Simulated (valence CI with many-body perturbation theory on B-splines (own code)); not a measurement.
## Sensitivity of CI+MBPT for W⁴¹⁺

Calculated by valence CI with perturbative core correlation (CI+MBPT): five valence electrons over a frozen Dirac-Fock core [Ar] 3d10, radial functions for each j: 6 s, 6 p, 5 d, 3 f, 1 g, with the one-electron correlation potential Σ1 (screened to all orders), the two-electron term Σ2, the three-electron term Σ3, Breit, model QED; selected single and double excitations, second order for the rest, scaled by the run's own slope (own B-spline code, finite nucleus).

The last digits are not significant, and no measured levels were compared; by estimate large intervals hold to a few tenths of a per cent, small ones and those within an open d or f shell to about a per cent. Among the levels kept, up to 390 cm⁻¹ of a level comes from second order outside the variational space, and about a tenth of that is noise between levels of different J, which matters for small intervals.

The reference run has the lowest level (4s^2 4p1/2^2 4p3/2) J=3/2 and an ionisation energy of 1996.33 eV. Its largest variational space holds 10000 state functions.

Levels are named by their leading jj configuration (3d3/2^4 stands for four electrons in 3d with j = 3/2), which in mixed levels can hold well under half, so a name can repeat and another be missing. Letters in brackets count levels of one name in rising energy.

Changed runs:
A. correlating orbitals by l 3 3 3 2 1 → 2 2 4 1 3; scale of Σ1 1 → 0; scale of Σ2 1 → 0; three-electron term on → off
B. scale of Σ1 1 → 0
C. Davidson tolerance 2e-05 → 0.0003
D. size limit of the variational space 10000 → 100; second order for the rest on → off (bad on purpose)

Excitation energies of the reference run in cm⁻¹, and shifts in cm⁻¹:

| Level | Reference | A | B | C | D |
| --- | --- | --- | --- | --- | --- |
| (4s^2 4p1/2 4p3/2^2) J=3/2 | 718375 | -4440 | -2040 | 0 | +675 |
| (4s^2 4p1/2 4p3/2^2) J=5/2 | 762555 | -3607 | -2049 | 0 | +1472 |
| (4s^2 4p1/2 4p3/2^2) J=1/2 | 818002 | -2537 | -2061 | 0 | -1525 |
| (4s^2 4p1/2^2 4d3/2) J=3/2 | 1240780 | +2734 | +1784 | 0 | +2310 |
| (4s^2 4p1/2^2 4d5/2) J=5/2 | 1425370 | -23 | +312 | 0 | +2767 |
| (4s 4p1/2^2 4p3/2^2) J=5/2 | 1541330 | +1183 | -467 | 0 | +2701 |
| (4s^2 4p3/2^3) J=3/2 | 1544320 | -6942 | -4099 | 0 | -390 |
| (4s 4p1/2^2 4p3/2^2) J=1/2 | 1630120 | -532 | -1185 | 0 | -210 |
| (4s 4p1/2^2 4p3/2^2) J=3/2 | 1647030 | +1608 | -1109 | 0 | +1840 |
| (4s^2 4p1/2 4p3/2 4d3/2) J=5/2 [a] | 1955460 | -1653 | -213 | 0 | +4948 |
| (4s^2 4p1/2 4p3/2 4d3/2) J=3/2 [a] | 1957420 | -1438 | -262 | 0 | +1997 |
| (4s^2 4p1/2 4p3/2 4d3/2) J=1/2 [a] | 1960010 | -1497 | -238 | 0 | -346 |
| Ionisation energy (eV) | 1996.33 | -1.50 | -1.55 | 0 | -0.68 |

No effect on these energies: C.

Run times: 5 timed runs behind this took 22 to 38 s of wall time each (median 37 s), on one thread of Arm Neoverse V1. The hosts were shared with other jobs, which can slow a run.
